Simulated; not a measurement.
Q: Charge is removed step by step from the 4s1/2 level of Se3+, starting from [Ar] 3d10 4s2 4p1. Calculated with a radial shooting solver on a logarithmic mesh with Libxc functionals: Dirac Kohn-Sham, PBE, spin-unpolarised, spherical densities, finite nucleus; open shells are shared between the two j in proportion to 2j + 1; Fermi nuclear charge, rms radius 4.14 fm. At the starting occupation the eigenvalue is -49.314 eV. Estimate the energy to remove one whole electron from this level, the eigenvalue at the end, and how far E(n) bends from a straight line.

A: Delta-SCF 55.876 eV; final eigenvalue -62.534 eV; the deviation from the straight line is -1.653 eV at 0.5 electron removed, the largest on the grid computed. Slater's transition state (half an electron removed) gives 55.852 eV. Integrating minus the eigenvalue over the occupation (Janak's theorem) gives 55.876 eV. The mean slope of the eigenvalue, de/dn, is 13.2 eV per electron.

Time and hardware: 9 timed runs behind this took 0.13 to 0.14 s of wall time each (median 0.13 s), on one thread (processor not recorded).
